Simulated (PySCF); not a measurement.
The numbers are results of PBE-D3(BJ)/def2-TZVP // PBE0-D3(BJ)/def2-SVP run with PySCF 2.14.0, not measurements. Gas-phase values, no solvent. One relaxed conformer stands for a flexible species; it need not be the lowest. Excitations are Tamm–Dancoff values on a coarser integration grid. The basis has no diffuse functions, so Rydberg states are missing or too high.

Reference species (SMILES): `[Cl][In]([Cl])[Cl]` (neutral, multiplicity 1).

The S1–T1 gap (TDA) is 0.30 eV and the LUMO comes out as -3.97 eV. The S1 oscillator strength is 0.000.

Changed species: `[N](C)([In]([Cl])[N](C)C)C` (C–N–In–Cl torsion -4°, Cl–In–N–C torsion 4°) (2 of 3 Cl replaced by N(CH3)2; the reference has 0 of 3 Cl replaced by N(CH3)2).

Give the shifts of the S1–T1 gap (TDA), LUMO and S1 oscillator strength.

the S1–T1 gap (TDA) rises by 0.04 eV, to 0.34 eV; the LUMO rises by 1.75 eV, to -2.22 eV; the S1 oscillator strength hardly moves.
